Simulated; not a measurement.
Series (Cl2AlX)2: PBE-D4/def2-SVP single points on relaxed structures, gas phase. Binding counts from free atoms in the multiplicity of their measured ground term, without zero-point energy. The structures are stationary points that may keep the symmetry of their start.

```
                           species  atoms    state          geometry  HOMO (eV)  LUMO (eV)  gap (eV)  binding per atom (eV)  point group (within 0.1 Å)
    (Cl2Al-mu-NCS)2 (Al2C2S2N2Cl4)     12  singlet  PBE0-D4/def2-SVP      -7.39      -3.39      3.99                   4.61                           –
(Cl2Al-mu-PSiH3)2 (Al2Si4P2H12Cl4)     24  singlet   PBE-D4/def2-SVP      -6.63      -2.17      4.46                   3.18                           –
```

**Question.** Estimate the rows for (Cl2Al-mu-NHMe)2 (C2H8Al2Cl4N2) (singlet, PBE-D4/def2-SVP geometry).

**Answer.** 
```json
{"species": "(Cl2Al-mu-NHMe)2 (C2H8Al2Cl4N2)", "atoms": "18", "state": "singlet", "geometry": "PBE-D4/def2-SVP", "HOMO (eV)": "-7.23", "LUMO (eV)": "-0.80", "gap (eV)": "6.43", "binding per atom (eV)": "3.97", "point group (within 0.1 Å)": "C2v"}
```

The gap (eV) runs from 3.99 ((Cl2Al-mu-NCS)2) to 6.43 ((Cl2Al-mu-NHMe)2).

Run times: 11 of the runs behind this (inputs of 12 to 24 atoms) needed 3.6 to 52 s of wall time each (median 18 s), on 4 threads of Arm Neoverse V2. The hosts were shared, so the times are rough. The program was a development build.
